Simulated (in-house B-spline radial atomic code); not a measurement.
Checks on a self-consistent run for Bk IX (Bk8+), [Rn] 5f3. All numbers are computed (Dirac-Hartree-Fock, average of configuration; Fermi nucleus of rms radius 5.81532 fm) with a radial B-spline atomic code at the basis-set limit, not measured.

```
orbital       q       ε (Eh)    <1/r>         <r²>  small-component weight
  1s1/2       2  -4876.06677  135.014  0.000224828                  0.1442
  2s1/2       2   -940.73286  34.5665    0.0032799                0.034372
  2p1/2       2   -908.05389  34.5183   0.00223599                0.034543
  2p3/2       4   -724.27452  24.2234    0.0033921                0.028549
  3s1/2       2   -248.45744  12.5067    0.0212324                0.011907
  3p1/2       2   -233.55882  12.4081    0.0189952                0.011865
  3p3/2       4   -190.22238  9.68834    0.0250169                0.010118
  3d3/2       4   -167.06309  9.57056    0.0186967               0.0099719
  3d5/2       6   -158.61202  9.05228    0.0202841                0.009546
  4s1/2       2    -70.59432  5.35667    0.0972519               0.0043912
  4p1/2       2    -63.71935  5.24659    0.0964391               0.0042921
  4p3/2       4    -51.97165  4.34145     0.121766               0.0036643
  4d3/2       4    -41.09337  4.15914     0.119596               0.0034359
  4d5/2       6    -38.96169  3.97751     0.127489               0.0032786
  4f5/2       6    -24.61741  3.71697     0.117724               0.0029128
  4f7/2       8    -24.04518  3.64907     0.121438               0.0028478
  5s1/2       2    -20.29608  2.40016     0.404714               0.0014602
  5p1/2       2    -17.40631  2.29339     0.433222               0.0013678
  5p3/2       4    -14.42091  1.96512     0.540113               0.0011517
  5d3/2       4    -10.01213  1.75771     0.650472              0.00095525
  5d5/2       6     -9.54449  1.68967     0.692409               0.0009039
  5f5/2  1.2857     -4.86201  1.31985      1.09385              0.00058366
  5f7/2  1.7143     -4.78936  1.29732      1.12713              0.00056767
  6s1/2       2     -6.56043  1.09394      1.69441              0.00042984
  6p1/2       2     -5.47616  1.01892      1.93001              0.00038465
  6p3/2       4     -4.77037  0.88947      2.39052              0.00031599
```

Electron-electron repulsion V_ee = 10974.6476 hartree.

Problem. What total energy follows from the eigenvalues?

Solution. The eigenvalues count the repulsion twice, so E = Σqε - V_ee = -21194.395 - 10974.648 = -32169.043 hartree; the run printed -32169.043.

Problem. Does the Dirac virial theorem hold?

Solution. For a point nucleus E = -2c²Σq·w, with w the small-component weight. Here Σq·w = 0.85542 and c = 137.0360, so the ratio E/(-2c²Σq·w) is 1.001289; the finite nucleus accounts for the departure from 1.

Problem. What diamagnetic shielding (Lamb formula) and susceptibility (Langevin formula) do the radii give?

Solution. σ = (α²/3)Σq<1/r> = 862.96/(3·137.036²) = 15318 ppm, and χ = -0.79199×10⁻⁶·Σq<r²> = -27.67×10⁻⁶ cm³/mol with Σq<r²> = 34.94 bohr². Both are non-relativistic formulas without the paramagnetism of open shells; for so heavy an element the full relativistic shielding is larger by tens of per cent and can be twice as large.

Cost: the calculation behind this took 1.2 s of wall time on one thread (processor not recorded).
